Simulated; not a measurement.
The numbers below are computed, except where a source is named.
Q: Ionisation of the dubnium ion Db2+, [Rn] 5f14 6d2 7s1, to [Rn] 5f14 6d2 as the strength of local exchange is varied. Level of theory: scalar-relativistic Kohn-Sham, Slater X-alpha exchange (alpha = 2/3 is LDA exchange), no correlation, spin-polarised, spherical densities, finite nucleus; open shells are filled with parallel spins first (spin-orbit coupling, left out, can overturn this in heavy ions); Fermi nuclear charge, rms radius 5.96 fm (estimated from 0.836 A^(1/3) + 0.57 fm) (a radial shooting solver on a logarithmic mesh with Libxc functionals).

alpha  E(Db2+) (hartree)  exchange (hartree)  IE (eV)  -e of the level emptied (eV)  <r> of it (bohr)
0.657        -39408.9797           -564.5394   24.644                   20.885 (7s)             2.759
0.667        -39417.6669           -573.2640   24.750                   20.991 (7s)             2.754
0.7          -39446.3489           -602.0830   25.101                   21.344 (7s)             2.738
0.728        -39470.7022           -626.5693   25.401                   21.646 (7s)             2.724
0.776        -39512.4872           -668.6175   25.919                   22.168 (7s)             2.701
0.84         -39568.2723           -724.8229   26.617                   22.874 (7s)             2.671
0.888        -39610.1649           -767.0828   27.146                   23.409 (7s)             2.649
x            -39400.2945           -555.8187   24.538                   20.779 (7s)             2.764

Which alpha was used in the last row?

A: alpha = 0.647. NIST Atomic Spectra Database: 23 +/- 1.6 eV (theoretical). The central value is not met in this range of alpha. Open shells are spherical and high-spin; term and fine-structure splittings are not resolved. Spin-orbit splitting is averaged out at the scalar-relativistic level.

Cost: 16 timed runs behind this took 0.32 to 0.45 s of wall time each (median 0.33 s), on one thread (processor not recorded).
